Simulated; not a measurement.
Values are calculated unless marked as measured or tabulated.
All-electron atom: Cm5+ in [Rn] 5f5.

Level of theory: scalar-relativistic Kohn-Sham, Slater X-alpha with alpha = 0.648, spin-polarised, spherical densities, finite nucleus; open shells are filled with parallel spins first (spin-orbit coupling, left out, can overturn this in heavy ions); Fermi nuclear charge, rms radius 5.8153 fm (a radial shooting solver on a logarithmic mesh with Libxc functionals).

Energy parts (Ry):
total: -62311.3918
kinetic: 74557.5386
electron-nucleus: -158565.6704
Hartree: 22634.4260
exchange: -937.6859

Orbitals (lengths in bohr, moments of r in powers of bohr; <r^-3> diverges for s and p1/2; r(max) is where P^2 peaks):
orbital,occ.,eigenvalue (Ry),<r^4>,r(max),<r^-3>,<r^2>
1s up,1,-9454.340,1.561e-07,0.007519,-,0.0002321
1s down,1,-9454.340,1.561e-07,0.007519,-,0.0002321
2s up,1,-1800.655,0.00002093,0.04523,-,0.003446
2s down,1,-1800.652,0.00002093,0.04523,-,0.003446
2p up,3,-1474.994,0.00001988,0.03911,56970,0.003151
2p down,3,-1474.992,0.00001988,0.03911,56970,0.003151
3s up,1,-464.1639,0.0007366,0.1284,-,0.02209
3s down,1,-464.1150,0.0007365,0.1284,-,0.02209
3p up,3,-374.6602,0.0009065,0.1322,14040,0.02407
3p down,3,-374.6093,0.0009064,0.1322,14050,0.02407
3d up,5,-301.6796,0.0007038,0.1082,1500,0.02012
3d down,5,-301.6384,0.0007036,0.1082,1500,0.02012
4s up,1,-124.4243,0.01457,0.2851,-,0.1010
4s down,1,-124.3877,0.01457,0.2851,-,0.1010
4p up,3,-95.22237,0.02066,0.3068,3779,0.1192
4p down,3,-95.18817,0.02065,0.3068,3778,0.1192
4d up,5,-67.50611,0.02562,0.3094,370.9,0.1294
4d down,5,-67.46824,0.02558,0.3094,370.9,0.1293
4f up,7,-38.76670,0.02751,0.2661,84.43,0.1252
4f down,7,-38.71388,0.02740,0.2661,84.45,0.1251
5s up,1,-31.71072,0.2467,0.5854,-,0.4203
5s down,1,-31.53873,0.2446,0.5846,-,0.4186
5p up,3,-22.44713,0.4090,0.6525,947.0,0.5367
5p down,3,-22.23191,0.4055,0.6512,954.5,0.5342
5d up,5,-13.13907,0.7860,0.7311,77.75,0.7263
5d down,5,-12.88774,0.7823,0.7291,78.45,0.7235
5f up,5,-4.57020,3.648,0.9006,9.925,1.436
5f down,0,-4.31624,3.956,0.8989,9.811,1.480
6s up,1,-8.08371,4.963,1.213,-,1.882
6s down,1,-7.85156,5.138,1.217,-,1.911
6p up,3,-5.65798,10.37,1.431,181.4,2.702
6p down,3,-5.48166,10.95,1.442,173.8,2.772

The highest occupied level is 5f up at -62.181 eV. Summed over all electrons, <r^2> = 43.08 bohr^2, which gives a Langevin (diamagnetic) susceptibility term of -34.1 x 10^-6 cm^3/mol. The spin density at the nucleus is -20.92 e/bohr^3 (1s 0.04, 2s -3.54, 3s -15.77, 4s 11.11, 5s -68.40, 6s 55.63).

Run time: the calculation behind this took 0.42 s (wall time) on one thread (processor not recorded).
